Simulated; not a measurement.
All-electron atom: Lr II in [Rn] 5f14 7s1.5 7p0.5 (fractional occupations, a model configuration). Calculated with a radial shooting solver on a logarithmic mesh with Libxc functionals: scalar-relativistic Kohn-Sham, PBE, spin-unpolarised, spherical densities, point nucleus.

Normalised radial functions P(r) = r R(r), r in bohr:

```
   r/bohr * 7p (the largest magnitude, 0.514, reaches the edge; | marks zero)
0.0006781                             *
0.0009413                             *
 0.001296                             *
 0.001799                             *
 0.002498                             *
 0.003468                             *
 0.004814                             |*
 0.006629                             |*
 0.009203                             |*
  0.01277                             | *
  0.01773                             |  *
  0.02462                             |  *
   0.0339                             | *
  0.04706                             |*
  0.06533                           * |
  0.09069                         *   |
   0.1249                           * |
   0.1734                             |  *
   0.2407                             |    *
   0.3341                            *|
   0.4638                      *      |
   0.6387                         *   |
   0.8867                             |       *
    1.231                             |            *
    1.709                             |  *
    2.372               *             |
    3.267  *                          |
    4.535  *                          |
    6.295             *               |
    8.738                       *     |
    12.13                            *|
```

7p: eigenvalue -6.405 eV, 5 radial nodes at r = 0.0510, 0.144, 0.326, 0.708, 1.82 bohr, <r> = 4.44 bohr, 90 % of the charge inside 6.47 bohr.

Time and hardware: the calculation behind this took 0.32 s of wall time on one thread of Intel Xeon Platinum 8259CL. The host was shared, so the time is rough.
